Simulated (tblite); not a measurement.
Compound: C6H4FS2 (charge +1).
Atom-mapped SMILES: `[CH3:1][C:2]#[C:3][c:4]1[s:5][cH+:6][s:7][c:8]1[F:9]` (hydrogens: H10, H11, H12 on C1; H13 on C6)

Computed geometry: GFN2-xTB, gas phase.

Task: What internal coordinates does the optimisation give?

Result: 
```csv
bond,length (Å)
C1–C2,1.424
C2≡C3,1.210
C3–C4,1.392
C4–S5,1.744
S5–C6,1.680
C6–S7,1.678
S7–C8,1.729
C8–F9,1.316
C4–C8,1.373
"C1–H10, C1–H11, C1–H12",1.090
C6–H13,1.077
```

Bonds in one row agree within 0.01 Å and their mean is given. A selection of angles:
```csv
angle,degrees
C1–C2–C3,179.9
C2–C3–C4,179.1
C3–C4–S5,121.8
C3–C4–C8,124.7
S5–C4–C8,113.5
C4–S5–C6,95.3
S5–C6–S7,119.1
C6–S7–C8,93.5
S7–C8–F9,118.1
C4–C8–S7,118.5
C4–C8–F9,123.4
```

The 9 heavy atoms lie in one plane (0.002 Å rms). The C–S distances run from 1.678 Å (C6–S7, aromatic) to 1.744 Å (C4–S5, aromatic), a spread of 0.066 Å. The C–C distances run from 1.210 Å (C2≡C3, drawn triple) to 1.424 Å (C1–C2, drawn single), a spread of 0.214 Å. C4 (substituted aromatic carbon) is planar (angles 124.7°, 121.8° and 113.5°, sum 360.0°, 0.00 Å off the plane of its three neighbours). C8 (aromatic C–F carbon) is planar (angles 123.4°, 118.5° and 118.1°, sum 360.0°, 0.00 Å off the plane of its three neighbours). S7 (ring sulfur) is bent (angle 93.5°). C6 (aromatic CH next to a ring sulfur) is planar (angles 120.6°, 120.3° and 119.1°, sum 360.0°, 0.00 Å off the plane of its three neighbours).

Its GFN2-xTB frequencies are all real (lowest 19 cm⁻¹).

Wall-clock times with 13 atoms in the input: GFN2-xTB geometry optimisation, 0.54 s; GFN2-xTB harmonic vibrations run, 0.81 s. They ran on one thread of Arm Neoverse N1. This isn't a like-for-like benchmark. The hosts were shared, so the times are rough.
